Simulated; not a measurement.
A set of 12 reactions (ligand exchange), with CCSD(T)/CBS values in kJ/mol:

```json
{"reaction": "`CB(P)C[SiH3]` + NH₃ → `CB(N)C[SiH3]` + PH₃", "ΔE": "-100.8"}
{"reaction": "`CBCC[SiH3]` + `CB(O)F` → `CB(F)O[SiH3]` + `CBCC`", "ΔE": "-93.0"}
{"reaction": "`CO[SiH2][SiH2]Cl` + `N[Si](F)(F)Cl` → `F[Si](F)(Cl)N[SiH2]Cl` + `CO[SiH3]`", "ΔE": "-73.0"}
{"reaction": "`O[CH2][InH][OH]` + H₂S → `[OH][InH][SH]` + CH₃OH", "ΔE": "-118.0"}
{"reaction": "`C[CH2][Mg][O][SiH3]` + `[SiH3]N[SiH3]` → `[SiH3][O][Mg][N]([SiH3])[SiH3]` + `CC`", "ΔE": "-128.5"}
{"reaction": "`S[SiH2][O][GeH3]` + H–F → `F[SiH2][O][GeH3]` + H₂S", "ΔE": "-82.8"}
{"reaction": "`C[S][Zr]([F])([S]C)[S]C` + CH₃SH → `C[S][Zr]([S]C)([S]C)[S]C` + H–F", "ΔE": "84.7"}
{"reaction": "`[SiH3][O][Cd][SH]` + NH₃ → `[NH2][Cd][O][SiH3]` + H₂S", "ΔE": "102.4"}
{"reaction": "`[SiH3][O][Al]([Cl])[O][SiH3]` + `[OH][InH][Cl]` → `[SiH3][O][InH][Cl]` + `[OH][Al]([Cl])[O][SiH3]`", "ΔE": "6.7"}
{"reaction": "`[SiH3][O][Cd][SH]` + `O[SiH3]` → `[SiH3][O][Cd][O][SiH3]` + H₂S", "ΔE": "70.3"}
{"reaction": "`[CH3][Mo]([CH3])(=[S])=[S]` + HCl → `[CH3][Mo](=[S])(=[S])[Cl]` + CH₄", "ΔE": "-157.6"}
{"reaction": "`[SiH3]CCS` + `[OH][Mg][OH]` → `[OH][Mg][O][SiH3]` + `CCS`", "ΔE": "-133.3"}
```

Computed with an electronic-structure code on PBE0-D4/def2-TZVP structures; ΔE is electronic, products minus reactants. CCSD(T)/CBS adds triple-zeta CCSD(T) − MP2 to the extrapolated MP2 energy (def2 sets, frozen cores). This one scheme is used for every species. DFT in def2-TZVPP. B3LYP here is the variant with VWN-RPA as its local correlation; programs differ in this. def2 core potentials past Kr. For Cd, Ge, In, Mg, Mo, Zr outer-core shells are correlated without core-valence functions, which leaves a few kJ/mol of doubt a bond. Scalar relativity is left out up to krypton. Each species was taken in one conformer, which may not be the lowest. Close contacts that the SMILES don't draw, and that count in the energies: H···Zr 2.50 Å in `C[S][Zr]([F])([S]C)[S]C`.

Question: Give the mean, mean absolute and largest difference (level minus CCSD(T)/CBS, kJ/mol) for: PBE-D4, r2SCAN-D4, B3LYP-D4, ωB97M-V, B2PLYP, PBE, r2SCAN, PBE0, B3LYP, SCS-MP2/def2-TZVPP, CCSD/def2-TZVPP, HF/def2-QZVPP, SCS-MP2/def2-QZVPP, CCSD/CBS(def2). (Best estimate.)

Answer: Computed: 
```
             level  mean  mean absolute  largest
            PBE-D4   7.7            8.6     19.0
         r2SCAN-D4   1.7            2.9     15.0
          B3LYP-D4   0.2            3.7      7.2
           ωB97M-V   2.2            4.8     21.4
            B2PLYP  -2.0            6.1     14.8
               PBE   8.0            9.0     21.9
            r2SCAN   1.9            3.6     19.7
              PBE0   6.0            6.6     16.1
             B3LYP   0.5            7.9     26.1
SCS-MP2/def2-TZVPP  -5.2            6.2    -14.7
   CCSD/def2-TZVPP  -1.2            5.2     13.0
     HF/def2-QZVPP  -8.1           16.6     32.3
SCS-MP2/def2-QZVPP  -4.9            5.6    -16.5
    CCSD/CBS(def2)  -0.2            2.9      8.2
```

The largest T1 diagnostic in the set is 0.026, for `[CH3][Mo]([CH3])(=[S])=[S]` (customary mark 0.02).

CCSD(T)/CBS is a level of theory with its own doubt, and the functionals carry their triple-zeta basis error, so these figures describe this set and don't rank the functionals.

Wall-clock times of runs on species here (2 to 21 atoms): PBE-D4/def2-TZVPP single point (42 runs), 0.2 to 11 s each on 2 to 5 threads, plus one NVIDIA H100 GPU for 5 of the runs; r2SCAN-D4/def2-TZVPP single point (42 runs), 0.45 to 12 s each on 2 to 5 threads, plus one NVIDIA H100 GPU for 5 of the runs; B97M-V/def2-TZVPP single point (41 runs), 0.45 to 15 s each on 2 to 5 threads, plus one NVIDIA H100 GPU for 5 of the runs; CCSD(T)/def2-QZVPP single point (14 runs), 0.75 s to 4.8 min each on 2 to 4 threads, plus one NVIDIA H100 GPU for 4 of the runs; PBE0-D4/def2-TZVP relaxation (42 runs), 0.6 s to 4.6 min each on 2 to 5 threads, plus one NVIDIA H100 GPU for 5 of the runs; PBE0-D4/def2-TZVP vibrational analysis (38 runs), 1.2 s to 4.8 min each on 2 to 4 threads, plus one NVIDIA H100 GPU for 3 of the runs. They ran on various AMD EPYC, Arm Neoverse and Intel Xeon processors (where recorded). Some hosts and some GPUs were shared with other jobs. The program was a development build.
